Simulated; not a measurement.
Values are calculated unless marked as measured or tabulated.
The neptunium ion Np2+, 91 electrons, occupied as [Rn] 5f5.

Level of theory: Dirac Kohn-Sham, PBE, spin-unpolarised, spherical densities, finite nucleus; open shells fill j = l - 1/2 first; Fermi nuclear charge, rms radius 5.7436 fm (a radial shooting solver on a logarithmic mesh with Libxc functionals).

Energy parts (hartree):
total: -28859.4675
kinetic: 35496.1057
electron-nucleus: -74585.9494
Hartree: 10718.4143
exchange-correlation: -488.0381

Orbitals (lengths in bohr, moments of r in powers of bohr; <r^-3> diverges for s and p1/2):
| orbital | occ. | eigenvalue (hartree) | <r^-3> | <r^4> | <1/r> | <r> |
|---|---|---|---|---|---|---|
| 1s1/2 | 2 | -4363.751 | - | 1.853e-07 | 124.8 | 0.01344 |
| 2s1/2 | 2 | -818.6739 | - | 0.00002500 | 31.65 | 0.05562 |
| 2p1/2 | 2 | -790.5987 | - | 0.00001422 | 31.64 | 0.04494 |
| 2p3/2 | 4 | -642.1804 | 36750 | 0.00002734 | 23.08 | 0.05531 |
| 3s1/2 | 2 | -207.6432 | - | 0.0008884 | 11.51 | 0.1448 |
| 3p1/2 | 2 | -194.6723 | - | 0.0007506 | 11.42 | 0.1359 |
| 3p3/2 | 4 | -160.3797 | 9159 | 0.001208 | 9.158 | 0.1545 |
| 3d3/2 | 4 | -139.5903 | 1632 | 0.0007627 | 9.062 | 0.1332 |
| 3d5/2 | 6 | -132.6714 | 1248 | 0.0008736 | 8.610 | 0.1387 |
| 4s1/2 | 2 | -53.49619 | - | 0.01794 | 4.934 | 0.3146 |
| 4p1/2 | 2 | -47.59276 | - | 0.01819 | 4.827 | 0.3126 |
| 4p3/2 | 4 | -38.60437 | 2430 | 0.02800 | 4.049 | 0.3493 |
| 4d3/2 | 4 | -29.13955 | 407.0 | 0.02922 | 3.870 | 0.3456 |
| 4d5/2 | 6 | -27.49118 | 302.7 | 0.03290 | 3.712 | 0.3566 |
| 4f5/2 | 6 | -15.04661 | 75.19 | 0.03450 | 3.449 | 0.3448 |
| 4f7/2 | 8 | -14.61307 | 70.27 | 0.03655 | 3.389 | 0.3502 |
| 5s1/2 | 2 | -12.19680 | - | 0.3211 | 2.195 | 0.6542 |
| 5p1/2 | 2 | -9.88146 | - | 0.3842 | 2.084 | 0.6796 |
| 5p3/2 | 4 | -7.73114 | 578.6 | 0.5986 | 1.794 | 0.7591 |
| 5d3/2 | 4 | -4.32851 | 80.14 | 1.019 | 1.570 | 0.8493 |
| 5d5/2 | 6 | -4.00996 | 58.69 | 1.165 | 1.510 | 0.8777 |
| 6s1/2 | 2 | -2.19156 | - | 8.076 | 0.9148 | 1.456 |
| 6p1/2 | 2 | -1.53096 | - | 13.31 | 0.8068 | 1.631 |
| 6p3/2 | 4 | -1.19397 | 86.30 | 23.36 | 0.6862 | 1.874 |
| 5f5/2 | 5 | -0.52910 | 6.042 | 16.13 | 0.9377 | 1.448 |
| 5f7/2 | 0 | -0.49647 | 5.427 | 19.11 | 0.9081 | 1.499 |

The highest occupied level is 5f5/2 at -14.398 eV. The electron density at the nucleus is 6.755e+06 e/bohr^3. Summed over all electrons, <r^2> = 57.62 bohr^2, which gives a Langevin (diamagnetic) susceptibility term of -45.6 x 10^-6 cm^3/mol.

Run time: the run behind this took 0.18 s of wall time on one thread (processor not recorded).
